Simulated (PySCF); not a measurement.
C5H5In, charge -1, doublet, at the geometry of the source list (a state made from the parent by changing its charge; the spin is typed, not shown lowest) (all electrons, no relativity); PySCF with PW91/STO-3G.

PySCF was given this input:
```python
from pyscf import gto, scf, dft

mol = gto.Mole()
mol.atom = '''
    In    1.501800    0.151700   -1.546400
    C     0.369900   -1.040900    0.483500
    C    -0.638200   -0.901100   -0.483900
    C    -0.919200    0.469000   -0.623200
    C    -0.083900    1.174800    0.257200
    C     0.713800    0.241200    0.941200
    H     0.727000   -1.974500    0.893000
    H    -1.190700   -1.707400   -0.944100
    H    -1.723600    0.891100   -1.207500
    H    -0.135200    2.233100    0.466700
    H     1.378200    0.463100    1.763700
'''
mol.basis = 'sto-3g'
mol.charge = -1
mol.spin = 1
mol.verbose = 4
mol.build()

mf = dft.UKS(mol)
mf.xc = 'pw91,pw91'
mf.kernel()
mf.analyze()
```

Problem. Predict the main parts of the log of this PySCF run.

Solution. 
```
PySCF version 2.14.0

[INPUT] verbose = 4
[INPUT] num. atoms = 11
[INPUT] num. electrons = 85
[INPUT] charge = -1
[INPUT] spin (= nelec alpha-beta = 2S) = 1
[INPUT] symmetry False subgroup None
[INPUT] Mole.unit = angstrom
[INPUT] Symbol           X                Y                Z      unit          X                Y                Z       unit  Magmom
[...]
nuclear repulsion = 486.826905845756
number of shells = 31
number of NR pGTOs = 171
number of NR cGTOs = 57
basis = sto-3g
ecp = {}

******** <class 'pyscf.dft.uks.UKS'> ********
method = UKS
initial guess = minao
damping factor = 0
level_shift factor = 0
DIIS = <class 'pyscf.scf.diis.CDIIS'>
diis_start_cycle = 1
diis_space = 8
diis_damp = 0
SCF conv_tol = 1e-09
SCF conv_tol_grad = None
SCF max_cycles = 50
direct_scf = True
direct_scf_tol = 1e-13
number electrons alpha = 43  beta = 42
XC library pyscf.dft.libxc version 7.1.2
    S. Lehtola, C. Steigemann, M. J. T. Oliveira, and M. A. L. Marques,  SoftwareX 7, 1–5 (2018)
XC functionals = pw91,pw91
    J. P. Perdew. In P. Ziesche and H. Eschrig, editors, Proceedings of the 75. WE-Heraeus-Seminar and 21st Annual International Symposium on Electronic Structure of Solids, 11. Berlin, 1991. Akademie Verlag.
    J. P. Perdew, J. A. Chevary, S. H. Vosko, K. A. Jackson, M. R. Pederson, D. J. Singh, and C. Fiolhais,  Phys. Rev. B 46, 6671 (1992)
    J. P. Perdew, J. A. Chevary, S. H. Vosko, K. A. Jackson, M. R. Pederson, D. J. Singh, and C. Fiolhais,  Phys. Rev. B 48, 4978 (1993)
    J. P. Perdew. In P. Ziesche and H. Eschrig, editors, Proceedings of the 75. WE-Heraeus-Seminar and 21st Annual International Symposium on Electronic Structure of Solids, 11. Berlin, 1991. Akademie Verlag.
    J. P. Perdew, J. A. Chevary, S. H. Vosko, K. A. Jackson, M. R. Pederson, D. J. Singh, and C. Fiolhais,  Phys. Rev. B 46, 6671 (1992)
    J. P. Perdew, J. A. Chevary, S. H. Vosko, K. A. Jackson, M. R. Pederson, D. J. Singh, and C. Fiolhais,  Phys. Rev. B 48, 4978 (1993)
radial grids:
    Treutler-Ahlrichs [JCP 102, 346 (1995); DOI:10.1063/1.469408] (M4) radial grids

becke partition: Becke, JCP 88, 2547 (1988); DOI:10.1063/1.454033
pruning grids: <function nwchem_prune>
grids dens level: 3
symmetrized grids: False
atomic radii adjust function: <function treutler_atomic_radii_adjust>
small_rho_cutoff = 0
Set gradient conv threshold to 3.16228e-05
tot grids = 141504
init E= -5862.25189552006

cycle= 1 E= -5875.62016375628  delta_E= -13.4  |g|= 0.481  |ddm|= 3.53
[...]
SCF not converged.
Total Energy =                       -5875.907242926092295
[...]
spin_pop of  1 C 2s        0.00112
spin_pop of  1 C 2px       0.00936
spin_pop of  1 C 2py       0.00106
spin_pop of  1 C 2pz       0.00230
spin_pop of  2 C 1s        0.00000
spin_pop of  2 C 2s        0.00018
spin_pop of  2 C 2px      -0.00130
spin_pop of  2 C 2py       0.00083
spin_pop of  2 C 2pz       0.00451
spin_pop of  3 C 1s        0.00000
spin_pop of  3 C 2s        0.00078
spin_pop of  3 C 2px       0.01126
spin_pop of  3 C 2py      -0.00001
spin_pop of  3 C 2pz       0.01454
spin_pop of  4 C 1s       -0.00000
spin_pop of  4 C 2s        0.00058
spin_pop of  4 C 2px      -0.00279
spin_pop of  4 C 2py       0.00039
spin_pop of  4 C 2pz      -0.00139
spin_pop of  5 C 1s        0.00000
spin_pop of  5 C 2s        0.00035
spin_pop of  5 C 2px       0.01316
spin_pop of  5 C 2py      -0.00060
spin_pop of  5 C 2pz       0.01169
spin_pop of  6 H 1s       -0.00081
spin_pop of  7 H 1s       -0.00025
spin_pop of  8 H 1s       -0.00019
spin_pop of  9 H 1s       -0.00070
spin_pop of  10 H 1s        0.00005
 ** Mulliken Spin Density (per atom)  **
spin density of  0 In =      0.93585
spin density of  1 C =      0.01384
spin density of  2 C =      0.00423
spin density of  3 C =      0.02657
spin density of  4 C =     -0.00322
spin density of  5 C =      0.02461
spin density of  6 H =     -0.00081
spin density of  7 H =     -0.00025
spin density of  8 H =     -0.00019
spin density of  9 H =     -0.00070
spin density of  10 H =      0.00005
 ** Mulliken pop alpha/beta on meta-lowdin orthogonal AOs **
 ** Mulliken pop       alpha | beta **
In total            43.00000 | 42.00000
 ** Mulliken atomic charges   ( Nelec_alpha | Nelec_beta ) **
charge of  0In =     -0.46164  (    25.19875     24.26289 )
charge of  1C =     -0.10993  (     3.06189      3.04804 )
charge of  2C =     -0.12180  (     3.06302      3.05878 )
charge of  3C =     -0.13770  (     3.08214      3.05557 )
charge of  4C =     -0.10005  (     3.04842      3.05163 )
charge of  5C =     -0.14691  (     3.08576      3.06115 )
charge of  6H =      0.01564  (     0.49177      0.49258 )
charge of  7H =      0.01560  (     0.49208      0.49232 )
charge of  8H =      0.01550  (     0.49216      0.49235 )
charge of  9H =      0.01588  (     0.49171      0.49241 )
charge of  10H =      0.01540  (     0.49233      0.49227 )

WARN: System has nonzero charge -1; the dipole moment is origin-dependent.
Location of origin: [0. 0. 0.]

Dipole moment(X, Y, Z, Debye): -4.52223, -0.45356,  4.64301
```

The run did not converge; its last values are not results.
